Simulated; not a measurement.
Compare A (`BCN=C`) with its isomer B (`CB1CN1`).

Program: an electronic-structure code. Geometries: PBE0-D4/def2-TZVP. ΔE: electronic, gas phase. CBS: MP2 limit from def2 TZ/QZ plus the TZ coupled-cluster correction, frozen cores. Functionals use def2-TZVPP. B3LYP here is the variant with VWN-RPA as its local correlation; programs differ in this. Each species was taken in one conformer, which may not be the lowest.

**Question.** Which is lower in electronic energy at CCSD(T)/CBS, and by how much? (Estimate.)

**Answer.** The program gave: B, by 30.2 kcal/mol.

**Question.** Give E(B) − E(A) in kcal/mol with MP2/def2-TZVPP, PBE0-D4, B3LYP, LDA (SPW92), CCSD(T)/def2-SVP, PBE-D4, CCSD/def2-TZVPP. (Estimate.)

**Answer.** The calculation gave: MP2/def2-TZVPP -32.3, PBE0-D4 -34.4, B3LYP -29.3, LDA (SPW92) -39.6, CCSD(T)/def2-SVP -30.0, PBE-D4 -33.4, CCSD/def2-TZVPP -28.9. None reverses the order clearly.

**Question.** Does the order hold for the free energy at 298.15 K (harmonic terms from PBE0-D4)? (Best estimate.)

**Answer.** The calculation gave: Yes: G(B) − G(A) = -27.8 kcal/mol, for one conformer each.

Largest T1 diagnostic: 0.012.

From PBE to PBE0 (25 % exact exchange), in def2-TZVPP and without D4, E(B) − E(A) moves by −1.0 kcal/mol. Leaving LDA and LC-ωPBE aside and taking each functional with its dispersion term where it has one, the values, not all of them listed here, spread over 7.2 kcal/mol, from HSE06-D4 to BLYP-D4. LDA lies −6.0 kcal/mol from PBE without D4.

Wall-clock times of runs on species here (10 atoms): BLYP-D4/def2-TZVPP single point (2 runs), 2.4 to 2.6 s each; PBE0-D4/def2-TZVPP single point (2 runs), 2.8 s each; PBE0-D4/def2-TZVP relaxation (2 runs), 21 to 43 s each; PBE0-D4/def2-TZVP vibrational analysis (2 runs), 2 to 2.1 min each. They ran on 2 threads of Arm Neoverse V1. The hosts were shared with other jobs. The program was a development build.
